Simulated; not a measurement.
Values are calculated unless marked as measured or tabulated.
Fm0.5+, 99.5 electrons, occupied as [Xe] 4f14 5d9.5 5f12 6s2 6p6 7s2 (fractional occupations, a model configuration).

Level of theory: scalar-relativistic Kohn-Sham, r2SCAN, spin-unpolarised, spherical densities, finite nucleus; meta-GGA in the generalised Kohn-Sham scheme; Fermi nuclear charge, rms radius 5.89 fm (estimated from 0.836 A^(1/3) + 0.57 fm) (a radial shooting solver on a logarithmic mesh with Libxc functionals).

Energy parts (Ry):
total: -69388.5213
kinetic: 84787.6973
electron-nucleus: -178549.9569
Hartree: 25473.8770
exchange-correlation: -1100.1388

Orbitals (lengths in bohr, moments of r in powers of bohr):
orbital  occ.  eigenvalue (Ry)      <r>
1s          2        -10489.75  0.01200
2s          2        -2030.425  0.05031
2p          6        -1632.021  0.04811
3s          2        -527.5890   0.1300
3p          6        -418.7693   0.1363
3d         10        -336.0212   0.1247
4s          2        -141.7461   0.2793
4p          6        -106.2318   0.3043
4d         10        -74.53721   0.3146
4f         14        -42.53230   0.3047
5s          2        -33.01557   0.5684
5p          6        -21.68294   0.6436
5d        9.5        -10.79247   0.7421
5f         12         -0.86269    1.082
6s          2         -4.95387    1.249
6p          6         -2.30263    1.582
7s          2         -0.54626    3.570

The highest occupied level is 7s at -7.432 eV. The density falls to 0.001 e/bohr^3 at r = 4.86 bohr.

Run time: the calculation behind this took 0.37 s on one thread (processor not recorded).
